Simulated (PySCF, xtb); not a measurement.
(1Z)-1-fluoro-2-methylbuta-1,3-diene (C₅H₇F), SMILES C=C/C(C)=C\F. One conformer was computed; it need not be the lowest.

Harmonic wavenumbers (cm⁻¹) from GFN2-xTB in xtb at its own minimum, in rising order: 111, 188, 203, 275, 305, 377, 451, 594, 669, 794, 822, 891, 988, 1011, 1033, 1041, 1114, 1226, 1303, 1319, 1400, 1412, 1477, 1487, 1669, 1683, 3016, 3027, 3052, 3070, 3084, 3113, 3136.

Task: What does B3LYP-D3(BJ)/def2-SVP (PySCF) give at its own minimum? (Estimate from the structure and the level; the computed values follow.)

Result: 155, 214, 216, 302, 313, 403, 472, 629, 730, 808, 844, 929, 994, 1039, 1053, 1054, 1177, 1279, 1314, 1368, 1406, 1441, 1450, 1473, 1681, 1735, 3026, 3093, 3125, 3148, 3177, 3199, 3241. Paired by order, the mean absolute difference is 37 cm⁻¹ and the zero-point energies are 64.8 and 66.5 kcal/mol.
